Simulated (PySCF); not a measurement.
**Dipole moment and polarisability of `F[C@H]1C[C@@H](N[SiH3])C1`**

Compound: C4H10FNSi.
Geometry (GFN2-xTB, Å), atoms numbered from 1 in this order:
```xyz
17
C4H10FNSi angstrom
F     -0.888   -0.022    2.864
C     -1.366    0.269    1.608
C     -0.463    1.175    0.769
C     -0.593    0.183   -0.401
N      0.602   -0.168   -1.104
Si     2.185   -0.332   -0.441
C     -1.205   -0.853    0.581
H     -2.389    0.629    1.745
H     -0.809    2.190    0.593
H      0.545    1.197    1.173
H     -1.343    0.524   -1.123
H      0.395   -0.726   -1.918
H      2.943   -0.955   -1.522
H      2.258   -1.163    0.769
H      2.695    1.005   -0.125
H     -2.111   -1.364    0.267
H     -0.463   -1.578    0.906
```

Level: PBE0/def2-SVPD (PySCF), static field, nuclei fixed, core orbitals frozen in the response. The polarisability tensor in these axes (au):

```
x   86.40 -1.55 -6.13
y   -1.55 74.55  1.91
z   -6.13  1.91 77.83
```

**Question.** Give the principal values, the mean and the anisotropy Δα = √{½[(α1 − α2)² + (α2 − α3)² + (α1 − α3)²]}.

**Answer.** Principal values 73.44, 75.41 and 89.93 au; mean 79.59 au = 11.79 Å³ = 13.12 × 10⁻⁴⁰ C²·m²/J; Δα = 15.60 au (20 % of the mean).

**Question.** What is the dipole moment, and where does it point?

**Answer.** (-1.22, -0.07, -2.02) D, 2.36 D in size, pointing from the negative to the positive side. Measured along this direction, the outermost atoms are F1 at the negative end and H11 at the positive end.

**Question.** Give the principal axes and the span of the nuclei along them.

**Answer.** Largest value along (0.87, -0.15, -0.47), where the nuclei span 6.41 Å; middle along (0.45, 0.62, 0.64), 3.36 Å; least along (-0.19, 0.77, -0.61), 3.29 Å. 

**Question.** Traceless (Buckingham) quadrupole moment about the centre of nuclear charge: eigenvalues?

**Answer.** -8.87, 3.51, 5.36 D·Å. The values depend on the origin, since the dipole doesn't vanish. The electronic extent ⟨r²⟩ about the same centre is 1087 bohr², a root-mean-square distance of 2.18 Å for the 64 electrons.

**Question.** Sum over states: ᾱ = Σ f/ω², ω in Eh. What share falls to these 6 lowest TDDFT singlets (eV, f)? 5.77, 0.0069; 6.42, 0.0142; 6.62, 0.0060; 6.77, 0.0031; 6.97, 0.0015; 7.20, 0.0335.

**Answer.** They add up to 1.06 au, 1.3 % of the 79.59 au; the largest single term is 0.48 au, from the state at 7.20 eV. Terms in order: 0.15, 0.26, 0.10, 0.05, 0.02, 0.48 au. Higher excitations give the rest. The strengths listed sum to 0.065.

Isolated species at its GFN2-xTB geometry (one conformer only).

Time and hardware: the TDDFT PBE0/def2-SVPD run behind this (17 atoms in its input) took 43 s on one thread of Arm Neoverse V2, with a peak memory of 0.94 GiB. The host was shared, so the time is rough.
